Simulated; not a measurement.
The numbers below are computed, except where a source is named.
Ac II, configuration [Rn] 6d1 7s1 (not the ground configuration). Code: a radial shooting solver on a logarithmic mesh with Libxc functionals. Model: Dirac Kohn-Sham, LDA (Slater exchange, Perdew-Wang correlation), spin-unpolarised, spherical densities, point nucleus; open shells are shared between the two j in proportion to 2j + 1.

Spin-orbit splittings of the eigenvalues, e(l+1/2) - e(l-1/2), with zeta = 2 splitting/(2l+1) and mean radii in bohr:

shell,occ.,splitting (eV),zeta (eV),<r> j=l-1/2,<r> j=l+1/2
2p,6,3248,2165,0.04834,0.05816
3p,6,741.6,494.4,0.1456,0.1633
3d,10,153.0,61.21,0.1411,0.1464
4p,6,190.2,126.8,0.3366,0.3727
4d,10,35.25,14.10,0.3712,0.3822
4f,14,8.880,2.537,0.3762,0.3817
5p,6,42.97,28.65,0.7474,0.8282
5d,10,6.205,2.482,0.9451,0.9750
6p,6,6.831,4.554,1.803,2.040
6d,1,0.4616,0.1846,3.122,3.253

Cost: the run behind this took 0.28 s of wall time on one thread (processor not recorded).
